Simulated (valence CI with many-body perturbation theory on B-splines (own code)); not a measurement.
## Questions on Rn V

Calculated by configuration interaction combined with many-body perturbation theory (CI+MBPT): four valence electrons over a frozen Dirac-Fock core [Xe] 4f14 5d10, a basis of 11 s, 11 p, 9 d, 7 f, 5 g, 2 h, 1 i functions for each j, with the one-electron correlation potential Σ1, the two-electron term Σ2, the three-electron term Σ3, Breit, model QED; selected CI, second order for the rest, scaled by the run's own slope (own B-spline code, finite nucleus).

No measured levels were compared; by estimate levels hold to about 250 cm⁻¹ or 0.2 % of their energy and the worst to 1 %, as in measured heavy ions of charge 2 to 7; those with d or f electrons hold less well. Core correlation moves these levels by up to 15000 cm⁻¹, and in measured spectra 5 to 20 % of such shifts remained as error; rates that hang on mixing are uncertain with them. The list stops below the first excitations out of the core.

Levels are named by their leading jj configuration (3d3/2^4 stands for four electrons in 3d with j = 3/2), which in mixed levels can hold well under half, so a name can repeat and another be missing.

Rates and lifetimes use the calculated energies. Strong lines usually hold to 10 to 20 %, long lifetimes can be off by a factor of two.

(1) What is the ground level?

(2) Among levels below 276310 cm⁻¹, which E1 lines absorb most strongly from the ground level?

(3) Name the longest-lived excited levels whose lifetime is computed, and their main decay.

(4) Where does the other parity begin?

(5) What is the ionisation energy?

Results:

(1) (6s^2 6p1/2^2) J=0, composition 76 % 6s²6p² ³P + 22 % 6s²6p² ¹S.

(2) to (6s^2 6p1/2 6d3/2) J=1 at 54.67 nm, f = 2.62; to (6s^2 6p1/2 7s) J=1 at 53.17 nm, f = 0.735; to (6s 6p1/2^2 6p3/2) J=1 at 66.26 nm, f = 0.251.

(3) (6s^2 6p1/2 6p3/2) J=2 at 39922 cm⁻¹ lives 33.9 ms, mostly by E2 to (6s^2 6p1/2^2) J=0; (6s^2 6p1/2 6p3/2) J=1 at 34502 cm⁻¹ lives 1.78 ms, mostly by M1 to (6s^2 6p1/2^2) J=0; (6s^2 6p3/2^2) J=2 at 79225 cm⁻¹ lives 735 μs, mostly by M1 to (6s^2 6p1/2 6p3/2) J=1.

(4) At (6s 6p1/2^2 6p3/2) J=2, 133810 cm⁻¹.

(5) 53.365 eV; NIST lists 52.9 ± 1.9 eV (theoretical).

The run behind this took 7.8 min (wall time) on one thread of Intel Xeon at 2.3 GHz. The host was shared, so the time is rough.
